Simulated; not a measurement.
Values are calculated unless marked as measured or tabulated.
K3+, configuration [Ne] 3s1.5 3p4 3d0.5 (fractional occupations, a model configuration). Code: a radial shooting solver on a logarithmic mesh with Libxc functionals. Model: Dirac Kohn-Sham, LDA (Slater exchange, Perdew-Wang correlation), spin-unpolarised, spherical densities, finite nucleus; open shells are shared between the two j in proportion to 2j + 1; Fermi nuclear charge, rms radius 3.4349 fm.

Normalised radial functions P(r) = r R(r) (large component), r in bohr:

r	3s1/2	3d5/2	4p1/2
0.002645	0.0445	0.0000	0.0003
0.003444	0.0569	0.0000	0.0005
0.004485	0.0725	0.0000	0.0008
0.005839	0.0917	0.0000	0.0013
0.007604	0.1150	0.0000	0.0021
0.009822	0.1418	0.0000	0.0034
0.01279	0.1734	0.0001	0.0055
0.01665	0.2081	0.0001	0.0088
0.02169	0.2432	0.0003	0.0141
0.02824	0.2738	0.0007	0.0222
0.03677	0.2924	0.0014	0.0345
0.04788	0.2878	0.0028	0.0524
0.06234	0.2465	0.0057	0.0773
0.08118	0.1556	0.0114	0.1096
0.1049	0.0141	0.0216	0.1465
0.1365	-0.1766	0.0405	0.1846
0.1778	-0.3753	0.0729	0.2114
0.2315	-0.5138	0.1257	0.2096
0.3015	-0.5073	0.2054	0.1600
0.3925	-0.2944	0.3164	0.0512
0.5111	0.1107	0.4549	-0.1064
0.6656	0.5861	0.6044	-0.2683
0.8667	0.9376	0.7330	-0.3589
1.119	1.0106	0.7967	-0.3039
1.458	0.8044	0.7644	-0.0714
1.898	0.4686	0.6272	0.2704
2.472	0.1911	0.4220	0.5589
3.218	0.0504	0.2193	0.6327
4.191	0.0077	0.0816	0.4745
5.457	0.0006	0.0197	0.2346
7.106	0.0000	0.0027	0.0714
9.252	0.0000	0.0002	0.0119

3s1/2: eigenvalue -73.111 eV, 2 radial nodes at r = 0.107, 0.480 bohr, <r> = 1.20 bohr, 90 % of the charge inside 1.78 bohr. 3d5/2: eigenvalue -30.293 eV, 0 radial nodes, <r> = 1.53 bohr, 90 % of the charge inside 2.47 bohr. 4p1/2 (empty): eigenvalue -18.552 eV, 2 radial nodes at r = 0.431, 1.55 bohr, <r> = 3.28 bohr, 90 % of the charge inside 4.76 bohr.

Run time: the run behind this took 0.11 s on one thread of Arm Neoverse N1. The host was shared, so the time is rough.
